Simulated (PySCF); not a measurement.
Electron correlation in Br²⁹⁺ (bromine, charge +29)

[He] 2s2 2p2, high-spin 3P determinant. Calculation: PySCF 2.14, in an uncontracted even-tempered set (15 s from 8.7 bohr⁻², ratio 2.5; 9 p from 11 bohr⁻², ratio 2.5; 5 d from 46 bohr⁻², ratio 2.7; 4 f from 69 bohr⁻², ratio 2.7); no relativity, point nucleus. Frozen: nothing; 6 electrons correlated; the 10 highest virtual orbitals of each spin left out.

| level | correlation energy (mhartree) |
| --- | --- |
| CCSD | -265.25 |
| (T) | -0.93 |
| CCSD(T) | -266.18 |

Diagnostics: T1 = 0.00043, D1 = 0.0011, largest double amplitude 0.109.

**Question.** Is a single reference adequate?

**Answer.** Mostly. T1 lies below 0.03, but a double amplitude of this size points to a near-degeneracy that CCSD handles and MP2 describes poorly.

At this charge a non-relativistic calculation is a model, useful for the Z dependence of the correlation energy.

Spin-orbit coupling is strong in this species, so the high-spin LS determinant is a model state.
